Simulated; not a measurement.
Au(CO)I (AuCIO) was relaxed with PBE0-D4 (def2-SVP) in these states: charge +1 doublet, neutral singlet. The geometries follow in no particular order.

In the def2 sets Au, I take a core potential; there is no spin–orbit coupling.

A:

```xyz
4

Au   -0.286    0.144    0.517
C     0.620   -0.314   -1.121
O     1.152   -0.582   -2.082
I    -1.486    0.751    2.686
```

B:

```csv
atom,x (Å),y (Å),z (Å)
Au1,0.1657,0.1029,-0.5845
C2,-0.3656,-0.2271,1.2903
O3,-0.6668,-0.4141,2.3525
I4,0.8667,0.5383,-3.0583
```

Problem. Judge from the bond lengths which geometry belongs to which state (an estimate).

Solution. A is the neutral singlet (Au1–I4 2.552 Å, Au1–C2 1.927 Å, C2–O3 1.131 Å); B is the charge +1 doublet (Au1–I4 2.608 Å, Au1–C2 1.976 Å, C2–O3 1.120 Å).

Run times: of two timed runs behind this (PBE0-D4/def2-SVP relaxation), the shorter needed 19 s of wall time and the longer 2.9 min, on 2 threads of Intel Xeon Platinum 8375C. Shared hosts; development build.
